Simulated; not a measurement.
`COB(N)OC` and `COB(N)[SiH3]` differ in one atom or group.

PBE0-D4/def2-TZVP geometries, multiplicity 1. Each molecule was computed in one conformer, which needn't be the lowest.

| property | `COB(N)OC` |
| --- | --- |
| HOMO–LUMO gap (ωB97M-V/def2-TZVPP) / eV | 11.94 |
| HOMO energy (PBE0/def2-TZVPP) / eV | -7.32 |
| HOMO–LUMO gap (PBE/def2-TZVPP) / eV | 5.97 |
| size of the dipole moment (PBE/def2-TZVPP) / D | 1.61 |
| LUMO energy (B3LYP/def2-TZVPP) / eV | 0.58 |
| size of the dipole moment (B3LYP/def2-TZVPP) / D | 1.66 |

(1) What does the change do to each property? (Best estimate.)

## Answers

(1) The calculation gave: 
```json
{"property": "HOMO–LUMO gap (ωB97M-V/def2-TZVPP) / eV", "`COB(N)[SiH3]`": "12.07", "shift": "0.13"}
{"property": "HOMO energy (PBE0/def2-TZVPP) / eV", "`COB(N)[SiH3]`": "-7.67", "shift": "-0.35"}
{"property": "HOMO–LUMO gap (PBE/def2-TZVPP) / eV", "`COB(N)[SiH3]`": "5.54", "shift": "-0.43"}
{"property": "size of the dipole moment (PBE/def2-TZVPP) / D", "`COB(N)[SiH3]`": "1.13", "shift": "-0.48"}
{"property": "LUMO energy (B3LYP/def2-TZVPP) / eV", "`COB(N)[SiH3]`": "0.00", "shift": "-0.58"}
{"property": "size of the dipole moment (B3LYP/def2-TZVPP) / D", "`COB(N)[SiH3]`": "0.98", "shift": "-0.68"}
```

With PBE0 the HOMO falls by 0.35 eV and the LUMO falls by 0.75 eV, so the gap narrows by about 0.40 eV. PBE moves the HOMO by -0.41 eV and ωB97M-V by -0.31 eV. Dipoles are sizes alone; their direction can turn.

B3LYP here is the variant with VWN-RPA as its local correlation; programs differ in this.

Positive LUMOs are unbound, so they and the gaps depend on the basis.

Wall times of runs on species here (13 to 14 atoms): PBE0-D4/def2-TZVPP single point (2 runs), 1.9 to 2 s each on 4 to 8 threads; B97M-V/def2-TZVPP single point, 6.5 s on 8 threads; wB97M-V/def2-TZVPP single point (2 runs), 6 to 8 s each on 4 to 8 threads; PBE0-D4/def2-TZVP relaxation (2 runs), 20 to 76 s each on 4 to 8 threads; PBE0-D4/def2-TZVP vibrational analysis, 2.2 min on 8 threads. They ran on Arm Neoverse V1 or Intel Xeon 6975P-C. The hosts were shared, and the program was a development build.
